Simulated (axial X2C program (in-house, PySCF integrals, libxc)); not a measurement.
## How the levels of EsO (f11 s0 orbitals) move with the bond length

Calculated with an axial X2C code built on PySCF integrals: two-component X2C with atomic mean-field Coulomb and Gaunt terms, basis Es dyall-v3z, O dyall-av3z (cores contracted in-house). Orbitals come from Hartree–Fock averaged over the configuration Es f11 s0; CI then distributes these electrons over the f, s shells of Es.

At R = 1.890 Å:

```
   Ω  energy (cm⁻¹)     g∥  μ (D)  configuration
 7/2              0   8.36  -8.78       100% f11
15/2              5  17.86  -8.34        99% f11
 5/2             11   5.94  -8.81       100% f11
 3/2            160   3.54  -8.87       100% f11
 9/2            270  10.78  -8.79       100% f11
 1/2            289   1.17  -8.91       100% f11
11/2            809  13.15  -8.84       100% f11
13/2           1107  15.47  -8.77       100% f11
 9/2           9734  10.20  -8.95       100% f11
 7/2           9968   8.04  -8.86       100% f11
 5/2          10048   5.58  -8.74       100% f11
 3/2          10381   3.30  -8.70        99% f11
 1/2          10461   1.13  -8.64        99% f11
 3/2          10504   3.44  -8.60        98% f11
```

g∥ is the magnitude of 2⟨Lz + ge Sz⟩ for the +Ω component. μ is positive if the O end is positive. The lowest 14 levels at most are listed.

At R = 2.041 Å:

```
   Ω  energy (cm⁻¹)     g∥   μ (D)  configuration
 5/2              0   5.95  -10.58       100% f11
 3/2             33   3.56  -10.61       100% f11
 7/2             69   8.37  -10.56       100% f11
 1/2             78   1.18  -10.63       100% f11
 9/2            318  10.77  -10.56       100% f11
15/2            600  17.86  -10.26        99% f11
11/2            733  13.15  -10.56       100% f11
13/2           1048  15.48  -10.51       100% f11
 9/2           9795  10.23  -10.69       100% f11
 7/2          10028   7.98  -10.63       100% f11
 5/2          10203   5.71  -10.54       100% f11
 3/2          10371   3.43  -10.54       100% f11
 1/2          10396   1.12  -10.54       100% f11
 5/2          10645   5.27  -10.53       100% f11
```

The lowest level lies 2054 cm⁻¹ above the lowest at the first distance.

(1) How does the gap from the lowest to the fifth level change between the two distances?

Dynamic correlation is missing, so gaps between terms are too wide and other configurations may lie lower; the lowest level listed is that of this model, not necessarily the ground state. At most 4 roots were kept for each Ω > 0 (twice that for Ω = 0) within 2.2 eV of the lowest, so higher up levels can be missing between those listed; levels with Ω > 0 are doubly degenerate and listed once, Ω = 0 levels singly. States that fill the shells left empty in the average are placed too high.

## Answers

(1) From 270 to 318 cm⁻¹, a factor of 1.18.

Timing: of two timed runs behind this (inputs of 2 atoms), the shorter took 2.8 s of wall time and the longer 5.2 s, on one thread of Intel Xeon 6975P-C (Granite Rapids). The hosts were shared with other jobs, which can slow a run.
